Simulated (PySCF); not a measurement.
## Multinuclear NMR of C5H10O2Si

Bonds (- single, = double, # triple, : aromatic): C1-C2, C2=C3, C3-C4, C3-Si5, Si5-O6, O6-C7, C7=O8. C1 carries H9, H10, H11; C2 carries H12; C4 carries H13, H14, H15; Si5 carries H16, H17; C7 carries H18. Stereochemistry as in C/C=C(\C)[SiH2]OC=O.

PySCF calculation with geometry from GFN2-xTB and shieldings: GIAO PBE0/pcSseg-1; no solvent, one averaged value for each set of equivalent atoms, non-relativistic, one computed conformer.

Question: Where does 29Si resonate?

Answer: 
```csv
atoms,environment,σ (ppm),δ (ppm)
Si5,"silicon bonded to C, O, 2 H",384.6,-36.2
```

Shieldings were converted by a linear fit to measured shifts: 29Si: δ = 279.94 − 0.822σ (rms 8.9 ppm, 72 shifts, 25.8 ppm with the 6 outliers that the fit left out vs TMS, solution or neat liquid). A few per cent of atoms miss by over 2 rms, more outside the fitted compound classes.

On a 500 MHz spectrometer 29Si resonates near 99.3 MHz, so 1 ppm is 99.3 Hz.

Question: Where does 17O resonate?

Answer: 
```tsv
atoms	environment	σ (ppm)	δ (ppm)
O8	carbonyl oxygen	-129.2	384.4
O6	oxygen bonded to C, Si	140.0	139.2
```

Shieldings were converted by a linear fit to measured shifts: 17O (scatter 10.7 ppm rms, 12.2 ppm with the 3 outliers that the fit left out vs liquid water, solution or neat liquid). A few per cent of atoms miss by over 2 rms, more outside the fitted compound classes.

On a 300 MHz spectrometer 17O resonates near 40.7 MHz, so 1 ppm is 40.7 Hz.

Time and hardware: the PBE0/pcSseg-1 NMR shielding run behind this (18 atoms in its input) took 39 s of wall time on one thread of Arm Neoverse V2, with a peak memory of 0.9 GiB. The host was shared with other jobs, which can slow a run.
